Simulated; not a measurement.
Reaction (substitution at a C–C bond): `C=C(C)CF` + `C[SiH](O)F` → `C[SiH](F)OCF` + `C=CC`

Program: an electronic-structure code. Geometries: PBE0-D4/def2-TZVP. ΔE: electronic, gas phase. CCSD(T)/CBS adds triple-zeta CCSD(T) − MP2 to the extrapolated MP2 energy (def2 sets, frozen cores). Functionals use def2-TZVPP. Each species was taken in one conformer, which may not be the lowest.

(1) Is it downhill or uphill in electronic energy at CCSD(T)/CBS, and by how much? (Best estimate.)

(2) What do these levels give: BHLYP-D4, ωB97M-V, CCSD(T)/def2-SVP, CCSD/def2-TZVPP, CCSD(T)/def2-TZVPP, MP2/CBS(def2)? (An estimate is asked.)

(3) What do rigid-rotor, harmonic-oscillator terms from PBE0-D4/def2-TZVP frequencies (298.15 K, 1 bar) make of the CCSD(T)/CBS value? (Best estimate.)

Largest T1 diagnostic among the species: 0.011.

Answers

(1) The program gave: Uphill: ΔE = +7.8 kcal/mol.

(2) The program gave: BHLYP-D4 5.7, ωB97M-V 6.8, CCSD(T)/def2-SVP 4.2, CCSD/def2-TZVPP 6.9, CCSD(T)/def2-TZVPP 7.1, MP2/CBS(def2) 9.1 kcal/mol.

(3) The calculation gave: ΔZPE = +0.4 kcal/mol, ΔH = +8.3 kcal/mol, ΔS = 8 J/(mol·K), ΔG = +7.7 kcal/mol. Modes under 50 cm⁻¹ make the entropy rough.

Leaving LDA and LC-ωPBE aside and taking each functional with its dispersion term where it has one, the values, not all of them listed here, spread over 2.3 kcal/mol, from BLYP-D4 to PBE-QIDH. LDA lies +1.4 kcal/mol from PBE without D4. At CCSD(T), def2-SVP lies −3.6 kcal/mol from the extrapolated value and def2-TZVPP −0.7 kcal/mol. In def2-TZVPP, CCSD(T) changes the Hartree–Fock value by +2.9 kcal/mol (the triples alone add +0.2 kcal/mol) and MP2 changes it by +4.2 kcal/mol.

Wall times of runs on species here (9 to 12 atoms): BLYP-D4/def2-TZVPP single point (4 runs), 0.85 to 2.1 s each; BHLYP-D4/def2-TZVPP single point (4 runs), 1.1 to 3 s each; wB97M-V/def2-TZVPP single point (4 runs), 3.3 to 11 s each; PBE0-D4/def2-TZVP vibrational analysis (4 runs), 38 s to 2.9 min each. They ran on 2 to 4 threads of AMD EPYC 9R45 or Arm Neoverse V2 (where recorded). Some hosts were shared, and the program was a development build.
